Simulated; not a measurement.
`[CH3][SnH]([CH3])[SiH3]` + `[SH][Zn][Cl]` → `C[S][Zn][Cl]` + `[CH3][SnH2][SiH3]`  (substitution at a C–Sn bond)

Isolated molecules relaxed with PBE0-D4/def2-TZVP; ΔE leaves out vibrations. CBS: MP2 limit from def2 TZ/QZ plus the TZ coupled-cluster correction, frozen cores. Functionals use def2-TZVPP. B3LYP here is the variant with VWN-RPA as its local correlation; programs differ in this. Elements past krypton have def2 core potentials. For Sn outer-core shells are correlated without core-valence functions, which leaves a few kJ/mol of doubt a bond. Scalar relativity is left out up to krypton. One conformer a species, not always the lowest.

```
             level  ΔE (kJ/mol)  difference from CCSD(T)/CBS
            PBE-D4         44.1                        -11.0
         r2SCAN-D4         46.9                         -8.2
           ωB97M-V         48.8                         -6.3
            B2PLYP         48.8                         -6.3
             B3LYP         44.6                        -10.5
     HF/def2-TZVPP         44.7                        -10.4
CCSD(T)/def2-TZVPP         54.0                         -1.1
    MP2/def2-QZVPP         57.8                          2.7
SCS-MP2/def2-QZVPP         54.0                         -1.1
      HF/CBS(def2)         45.0                        -10.1
       CCSD(T)/CBS         55.1                            0
```

Largest T1 diagnostic among the species: 0.014.

In def2-TZVPP, CCSD(T) changes the Hartree–Fock value by +9.2 kJ/mol (the triples alone add +0.3 kJ/mol) and MP2 changes it by +12.3 kJ/mol.

CCSD(T)/CBS has its own doubt, a few kJ/mol and more with outer-core shells, so smaller differences from it don't rank the levels.

Wall times of runs on species here (4 to 14 atoms): PBE-D4/def2-TZVPP single point (4 runs), 0.9 to 2.2 s each on 2 to 4 threads, plus one NVIDIA H100 GPU for one of the runs; CCSD(T)/def2-TZVPP single point (2 runs), 3.9 s to 2.1 min each on 2 to 4 threads, plus one NVIDIA H100 GPU for one of the runs. They ran on various AMD EPYC, Arm Neoverse and Intel Xeon processors (where recorded). Some hosts and some GPUs were shared, so the times are rough. The program was a development build.
